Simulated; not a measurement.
Reactions of `[SH][GaH][CH2][SbH2]`.

Gas-phase electronic energies from the program, PBE0-D4/def2-TZVP geometries. CBS: MP2 limit from def2 TZ/QZ plus the TZ coupled-cluster correction, frozen cores. This one scheme is used for every species. DFT in def2-TZVPP. def2 core potentials past Kr. For Ga, Sb outer-core shells are correlated without core-valence functions, which leaves a few kJ/mol of doubt a bond. Scalar relativity is left out up to krypton. One conformer a species, not always the lowest.

```
                                                                       reaction  ωB97X-V (kcal/mol)  CCSD(T)/CBS(def2) (kcal/mol)
`[SH][GaH][CH2][SbH2]` + `BCC[SiH3]` → `[SiH3][CH2][GaH][SH]` + `BC[CH2][SbH2]`                 0.1                           0.4
             `[SH][GaH][CH2][SbH2]` + `CBF` → `C[BH][SbH2]` + `F[CH2][GaH][SH]`                56.0                          59.6
          `[SH][GaH][CH2][SbH2]` + `CBCF` → `CB[CH2][SbH2]` + `F[CH2][GaH][SH]`                -0.2                          -0.4
                 `[SH][GaH][CH2][SbH2]` + `BC` → `BC[CH2][SbH2]` + `[SH][GaH2]`                14.7                          16.5
               `[SH][GaH][CH2][SbH2]` + CH₃OH → `C[O][GaH][SH]` + `[CH3][SbH2]`               -13.6                         -10.8
```

Largest T1 diagnostic: 0.014, for `C[O][GaH][SH]`.

Wall-clock times of runs on species here (5 to 13 atoms): PBE0-D4/def2-TZVPP single point (14 runs), 0.95 to 6 s each; CCSD(T)/def2-TZVPP single point (14 runs), 6.5 s to 6.9 min each. They ran on 2 to 4 threads of various AMD EPYC, Arm Neoverse and Intel Xeon processors (where recorded). Some hosts were shared, and the program was a development build.
